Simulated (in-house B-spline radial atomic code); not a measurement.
Binding energies in the californium ion Cf⁸⁺

NIST's tabulated ground configuration is [Rn] 5f4; each binding energy is the energy of the ion with one electron taken from that subshell, relaxed, less that of the parent. Computed with an all-electron radial atomic-structure program (B-spline basis): Dirac-Hartree-Fock, average of configuration, Fermi nucleus of rms radius 5.84348 fm. Energies include first-order Breit, QED and recoil terms.

| subshell | X-ray name | binding energy (eV) | -ε (eV) | relaxation (eV) |
| --- | --- | --- | --- | --- |
| 1s | K | 135078 | 136107.2 | 107.5 |
| 2s | L1 | 26165 | 26360.4 | 62.8 |
| 2p3/2 | L3 | 20051.3 | 20185.1 | 61.7 |
| 3s | M1 | 6916.5 | 6979.5 | 34.4 |
| 3p1/2 | M2 | 6502.2 | 6566.5 | 36.2 |
| 3d3/2 | M4 | 4633.7 | 4680.2 | 36.0 |
| 3d5/2 | M5 | 4397 | 4438.9 | 34.7 |
| 4s | N1 | 1967.8 | 1990.0 | 14.9 |
| 4p1/2 | N2 | 1776.8 | 1798.7 | 15.1 |
| 4p3/2 | N3 | 1443.3 | 1459.4 | 13.1 |
| 4d3/2 | N4 | 1142.3 | 1157.5 | 13.5 |
| 4d5/2 | N5 | 1082.4 | 1096.2 | 12.9 |
| 5s | O1 | 564.8 | 571.6 | 5.0 |
| 5p1/2 | O2 | 484.4 | 490.8 | 4.8 |
| 5p3/2 | O3 | 399.3 | 403.8 | 3.9 |
| 5d3/2 | O4 | 277.3 | 280.9 | 3.4 |
| 5d5/2 | O5 | 264.1 | 267.3 | 3.2 |
| 6s | P1 | 181.2 | 182.4 | 0.8 |
| 6p1/2 | P2 | 151.1 | 152.1 | 0.7 |
| 5f | - | 132.3 | 134.1 | 2.0 |
| 6p3/2 | P3 | 131.1 | 131.7 | 0.5 |

Relaxation = -ε minus the binding energy without Breit, QED and recoil terms.

Emission lines follow as differences of binding energies, with λ = 12398.42 eV·Å / E:

```
 line          holes  energy (eV)  wavelength (Å)
 K-L3     1s → 2p3/2     115026.5         0.10779
L3-M5  2p3/2 → 3d5/2      15654.3         0.79201
L3-M1     2p3/2 → 3s      13134.8         0.94394
```

**Question.** What screening constant σ does Moseley's law, E = (3/4)·13.6057 eV·(Z - σ)², need for K-L3?

**Answer.** σ = -8.17.

Moseley's non-relativistic formula needs a falling, then negative, screening constant for heavy elements, because relativity binds the 1s electron more strongly than the formula allows.

**Question.** What does it cost to remove both a 4p1/2 and a 5s electron?

**Answer.** 2376.2 eV, which is 34.59 eV more than the two single binding energies together.

**Question.** What does it cost to remove both a 3d5/2 and a 6p1/2 electron?

**Answer.** 4568.7 eV, which is 20.6 eV more than the two single binding energies together.

Run times: 38 timed runs behind this took 1.2 to 1.8 s of wall time each (median 1.3 s), on one thread (processor not recorded).
